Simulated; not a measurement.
Reactions of BClH$_{4}$Si, SMILES `B[SiH2]Cl`.

Isolated molecules relaxed with PBE0-D4/def2-TZVP; ΔE leaves out vibrations. CCSD(T)/CBS is the MP2 limit (def2-TZVPP, def2-QZVPP) plus CCSD(T) − MP2 in def2-TZVPP, frozen cores. This one scheme is used for every species. DFT in def2-TZVPP. def2 core potentials past Kr. For Ge, I outer-core shells are correlated without core-valence functions, which leaves a few kJ/mol of doubt a bond. Scalar relativity is left out up to krypton. One conformer a species, not always the lowest. Close contacts that the SMILES don't draw, and that count in the energies: Cl···B 2.28 Å in `B[SiH2][SiH2]Cl`.

| reaction | MP2/CBS(def2) (kJ/mol) | ωB97M-V (kJ/mol) | CCSD(T)/CBS(def2) (kJ/mol) |
| --- | --- | --- | --- |
| `B[SiH2]Cl` + `O[SiH2]F` → `F[SiH2]O[SiH2]Cl` + BH₃ | -145 | -136 | -136 |
| `B[SiH2]Cl` + `O[CH2][GeH3]` → `BO[CH2][GeH3]` + `[SiH3]Cl` | -179 | -177 | -173 |
| `B[SiH2]Cl` + `C=O` → `B[SiH2]C=O` + HCl | 119 | 112 | 112 |
| `B[SiH2]Cl` + HI → `Cl[SiH2]I` + BH₃ | -119 | -100 | -103 |
| `B[SiH2]Cl` + `[OH][GeH3]` → `Cl[SiH2][O][GeH3]` + BH₃ | -150 | -142 | -141 |
| `B[SiH2]Cl` + `C=CNC` → `C=CN(C)[SiH2]Cl` + BH₃ | -106 | -91 | -93 |
| `B[SiH2]Cl` + `C=[N][GeH]1[CH2][O]1` → `[BH2][GeH]1[CH2][O]1` + `C=N[SiH2]Cl` | -85 | -78 | -80 |
| `B[SiH2]Cl` + `B[SiH2]CS` → `B[SiH2][SiH2]Cl` + `BCS` | -35 | -37 | -30 |
| `B[SiH2]Cl` + `O[SiH]([SiH3])Cl` → `BO[SiH]([SiH3])Cl` + `[SiH3]Cl` | -161 | -159 | -155 |
| `B[SiH2]Cl` + `OB[SiH2][AlH2]` → `BOB[SiH2][AlH2]` + `[SiH3]Cl` | -140 | -139 | -135 |

Largest T1 diagnostic: 0.018, for `[BH2][GeH]1[CH2][O]1`.

Wall-clock times of runs on species here (2 to 14 atoms): PBE0-D4/def2-TZVPP single point (26 runs), 0.2 to 9 s each on 2 to 4 threads; PBE0-D4/def2-TZVP vibrational analysis (23 runs), 1.5 s to 7.6 min each on 2 to 4 threads, plus one NVIDIA H100 GPU for one of the runs. They ran on various AMD EPYC, Arm Neoverse and Intel Xeon processors (where recorded). Some hosts and some GPUs were shared with other jobs. The program was a development build.
